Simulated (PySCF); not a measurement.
C7H9N (charge +1 and doublet state).
Z-matrix (Å and degrees, GFN2-xTB geometry), rows numbered from 1:
```
C 
C   1  1.5203
C   2  1.5154  1  110.29
C   3  1.3873  2  119.32  1   104.61
C   4  1.3972  3  118.10  2  -179.21
N   5  1.2929  4  119.19  3     0.49
C   6  1.2961  5  125.79  4    -0.58
C   3  1.3878  2  121.03  1   -74.24
H   1  1.0865  2  111.85  3    61.60
H   1  1.0910  2  108.47  3  -178.61
H   1  1.0886  2  111.76  3   -61.02
H   2  1.0918  1  110.14  3  -119.12
H   2  1.0898  1  110.09  3   120.93
H   4  1.0791  3  122.92  2     1.02
H   5  1.0820  4  121.51  3  -179.76
H   7  1.0815  6  119.13  5  -179.69
H   8  1.0793  3  122.82  2    -1.34
```

Structure optimised with GFN2-xTB, isolated species. This method treats the open shell by occupation alone, without spin polarisation.

Take the most abundant isotopes and a rigid rotor. The values belong to one conformer with, in the numbering `[CH3:1][CH2:2][C:3]1=[CH:4][CH:5]=[N:6][CH:7][CH+:8]1`, C1–C2–C3–C4 105°.

Task: What are A, B and C (cm⁻¹)?

Result: Ia = 107.01, Ib = 331.16, Ic = 401.15 u·Å²; 505379 MHz·u·Å²/I gives 4723, 1526 and 1260 MHz, that is A = 0.15753, B = 0.05091, C = 0.04202 cm⁻¹.

Task: Classify the top.

Result: An asymmetric top: κ = (2 × 1526 − 4723 − 1260)/(4723 − 1260) = -0.85.

Task: What does the inertial defect say?

Result: Not planar: Δ = Ic − Ia − Ib = -37.02 u·Å². For a rigid frame Δ = −2 Σ m c², so Σ m c² = 18.51 u·Å² lies off the ab plane: 6.44 from hydrogen and 12.07 from heavier atoms. The atom farthest from that plane is 1.52 Å away.

Task: Give the other two planar moments, Paa and Pbb, and the rms extents of the mass along the axes.

Result: Paa = Σ m a² = (Ib + Ic − Ia)/2 = 312.65 and Pbb = Σ m b² = (Ia + Ic − Ib)/2 = 88.50 u·Å². With the mass M = 107.07 u, the rms extents √(P/M) along a, b and c are 1.71, 0.91, 0.42 Å.

Task: Give the coordinates in the principal-axis frame, origin at the centre of mass.

Result: The sense of each axis is arbitrary; atoms in the order of the calculation.
| atom | mass (u) | a (Å) | b (Å) | c (Å) |
| --- | --- | --- | --- | --- |
| C1 | 12.000 | -2.762 | -0.171 | -0.679 |
| C2 | 12.000 | -1.972 | 0.219 | 0.560 |
| C3 | 12.000 | -0.485 | 0.092 | 0.296 |
| C4 | 12.000 | 0.270 | 1.239 | 0.094 |
| C5 | 12.000 | 1.635 | 1.091 | -0.164 |
| N6 | 14.003 | 2.142 | -0.097 | -0.214 |
| C7 | 12.000 | 1.496 | -1.205 | -0.034 |
| C8 | 12.000 | 0.126 | -1.152 | 0.231 |
| H9 | 1.008 | -2.585 | -1.205 | -0.962 |
| H10 | 1.008 | -3.824 | -0.045 | -0.465 |
| H11 | 1.008 | -2.531 | 0.474 | -1.525 |
| H12 | 1.008 | -2.225 | -0.442 | 1.391 |
| H13 | 1.008 | -2.204 | 1.245 | 0.844 |
| H14 | 1.008 | -0.151 | 2.232 | 0.131 |
| H15 | 1.008 | 2.276 | 1.948 | -0.326 |
| H16 | 1.008 | 2.031 | -2.143 | -0.096 |
| H17 | 1.008 | -0.410 | -2.076 | 0.383 |

Task: Where do the levels up to J = 2 lie, in cm⁻¹?

Result: Above 0(0,0):
J = 1: 1(0,1) 0.0929, 1(1,1) 0.1996, 1(1,0) 0.2084
J = 2: 2(0,2) 0.2783, 2(1,2) 0.3765, 2(1,1) 0.4032, 2(2,1) 0.7231, 2(2,0) 0.7236
The levels of one J sum to (2J + 1)J(J + 1)(A + B + C)/3.

Task: Estimate the classical rotational partition function at 10 K, 50 K and 298.15 K.

Result: Point group C1, symmetry number σ = 1; q = (√π/σ)·√((kT/h)³/(ABC)), k/h = 20836.6 MHz/K: 1770 at 10 K, 19800 at 50 K, 288000 at 298.15 K.

For this open shell read J as N, the rotation without spin; fine and hyperfine splittings come on top. No GFN2-xTB frequencies stand behind this structure, so it isn't proved a minimum. These are rigid-rotor constants of the computed structure; measured ground-state constants (B0) also hold zero-point vibration.

Cost: the run behind this (17 atoms in its input) took 65 s (wall time) on one thread (processor not recorded).
